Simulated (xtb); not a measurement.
xtb was given this input:
```
$ xtb mol.xyz --gfn 1 --chrg -1 --vipea --json

# file mol.xyz
7

C     -0.16079522    -0.43123962     0.82496890
N     -0.04690199     0.84606507     0.03823031
C     -0.06119334    -0.43157791    -0.65959021
H      0.89857707     1.26186457     0.00389369
H     -0.96343833    -0.59326471    -1.26661453
H      0.87775281    -0.71036885     1.24431280
H      0.84735364    -0.70378134    -1.24147629
```

Q: What is the computed vertical ionisation energy (with the method's empirical shift) (GFN1-xTB in xtb 6.7.1)?

A: 1.20 eV

Q: What vertical electron affinity (with the method's empirical shift) does GFN1-xTB give?

A: -12.17 eV. This is for adding a second electron to the anion. The dianion is unbound in the gas phase, so the value reflects the method's small basis and empirical shift and is no physical affinity.
